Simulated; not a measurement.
Species: CH3Al, SMILES `[CH][AlH2]` (charge 0, multiplicity 1).

**Question.** Give a relaxed geometry from PBE0-D3(BJ)/def2-TZVP.

**Answer.** This is not unique; one that fits is the end point of this relaxation (other conformers can exist; outside a Z-matrix the atoms follow the SMILES, hydrogens last).
Cartesian coordinates (Å) in one orientation:
```xyz
5

C      1.156    -0.106    -0.003
Al    -0.682     0.062     0.014
H      2.231    -0.199    -0.098
H     -1.222     1.544     0.147
H     -1.484    -1.300    -0.060
```
